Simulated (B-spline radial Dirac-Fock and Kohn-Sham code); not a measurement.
These are calculated numbers from a radial finite-basis atomic code; the model is Dirac-Fock energy differences between relaxed states, corrected for Breit and QED terms. Free atoms and ions in their tabulated ground configurations, energies from the vacuum level.

Q: Order these levels by binding energy, lowest first.
A. W²⁺ 4d5/2
B. Po⁷⁺ 5s
C. Pm²⁺ 4p3/2
D. Pu 5p1/2
E. Sg⁵⁺ 5s
F. Ra⁴⁺ 5s

A: C (265.4 eV), A (272.8 eV), B (282.9 eV), D (289.2 eV), F (304.1 eV), E (665.8 eV).
